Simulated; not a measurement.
Polarisabilities and homonuclear dispersion coefficients (atomic units). Method: scalar-relativistic Kohn-Sham, LDA (Slater exchange, Perdew-Wang correlation), spin-unpolarised, spherical densities, finite nucleus; Fermi nuclear charge, rms radius of each element as measured or else 0.836 A^(1/3) + 0.57 fm; computed with a radial shooting solver on a logarithmic mesh with Libxc functionals. Response by self-consistent Sternheimer equations with the Hartree and adiabatic LDA kernel, the relativistic mass of each level held fixed and spin-orbit coupling left out. For heavy and open-shell atoms this level of theory can miss by tens of per cent. "Uncoupled" leaves out the induced potential. Quadrupole and octupole values are given only where no p, d or f shell is open.

| species | configuration | alpha1 (bohr^3) | alpha1, uncoupled | alpha2 (bohr^5) | alpha3 (bohr^7) | C6 | C8 | recommended alpha1 |
|---|---|---|---|---|---|---|---|---|
| Pa | [Rn] 5f2 6d1 7s2 | 156.9 | 3508 | - | - | 2655 | - | 154 +/- 20 |
| Pa+ | [Rn] 5f2 7s2 | 82.58 | 181.2 | - | - | 1094 | - | - |
| Pa2+ | [Rn] 5f2 6d1 | 24.19 | 40.27 | - | - | 175.6 | - | - |
| Pa3+ | [Rn] 5f2 | 12.63 | 27.38 | - | - | 81.39 | - | - |
| Pa4+ | [Rn] 5f1 | 7.962 | 14.31 | - | - | 55.00 | - | - |
| Pa5+ | [Rn] | 6.100 | 10.32 | 20.71 | 108.2 | 39.73 | 651.2 | - |
| Pa6+ | [Hg] 6p5 | 5.069 | 8.475 | - | - | 29.52 | - | - |

Recommended values: Schwerdtfeger and Nagle, table of static dipole polarisabilities (2023 update), measured or computed.

Beside tabulated values, note that spin-unpolarised runs miss the spin-polarisation part of the exchange energy of open shells.

Timing: 7 timed runs behind this needed 0.98 to 1.6 s of wall time each (median 1.2 s), on one thread (processor not recorded).
